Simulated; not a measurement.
Program: an electronic-structure code. Geometries: PBE0-D4/def2-TZVP. ΔE: electronic, gas phase. CCSD(T)/CBS is the MP2 limit (def2-TZVPP, def2-QZVPP) plus CCSD(T) − MP2 in def2-TZVPP, frozen cores. Functionals use def2-TZVPP. B3LYP here is the variant with VWN-RPA as its local correlation; programs differ in this. Scalar relativity is left out up to krypton. Each species was taken in one conformer, which may not be the lowest.

`C[Si](C)(C)[O][Cu]` + `CC(C)(C)F` → `C[Si](C)(C)F` + `CC(C)(C)[O][Cu]`  (formal exchange of groups at the Si–O bond)

| level | ΔE (kJ/mol) | difference from CCSD(T)/CBS |
| --- | --- | --- |
| r2SCAN-D4 | -21.5 | -6.4 |
| B97M-V | -23.4 | -8.3 |
| B3LYP-D4 | -17.3 | -2.2 |
| r2SCAN0-D4 | -15.2 | -0.1 |
| CAM-B3LYP-D4 | -12.2 | 2.9 |
| B2PLYP | -14.6 | 0.5 |
| BLYP | -21.1 | -6.0 |
| r2SCAN0 | -15.1 | 0.0 |
| MP2/def2-SVP | -13.9 | 1.2 |
| MP2/def2-TZVPP | -13.7 | 1.4 |
| SCS-MP2/def2-TZVPP | -9.7 | 5.4 |
| CCSD/def2-TZVPP | -10.9 | 4.2 |
| CCSD(T)/def2-TZVPP | -13.8 | 1.3 |
| MP2/def2-QZVPP | -14.6 | 0.5 |
| SCS-MP2/def2-QZVPP | -10.4 | 4.7 |
| MP2/CBS(def2) | -15.1 | 0.0 |
| CCSD(T)/CBS | -15.1 | 0 |

Largest T1 diagnostic among the species: 0.029, so the coupled-cluster value is less sure than usual.

Leaving LDA and LC-ωPBE aside and taking each functional with its dispersion term where it has one, the values, not all of them listed here, spread over 19.7 kJ/mol, from revPBE-D4 to BHLYP-D4. LDA lies −6.2 kJ/mol from PBE without D4. In def2-TZVPP, CCSD(T) changes the Hartree–Fock value by −15.9 kJ/mol (the triples alone add −2.9 kJ/mol) and MP2 by −15.9 kJ/mol. From PBE to PBE0 (25 % exact exchange), in def2-TZVPP and without D4, ΔE moves by +8.0 kJ/mol.

Wall times of runs on species here (14 to 15 atoms): revPBE-D4/def2-TZVPP single point (4 runs), 1.9 to 19 s each on 2 to 4 threads, plus one NVIDIA H100 GPU for 2 of the runs; CCSD(T)/def2-TZVPP single point (2 runs), 3 to 4.2 min each on 4 threads. They ran on AMD EPYC 7B13 or AMD EPYC 7R13. The hosts and some GPUs were shared with other jobs. The program was a development build.
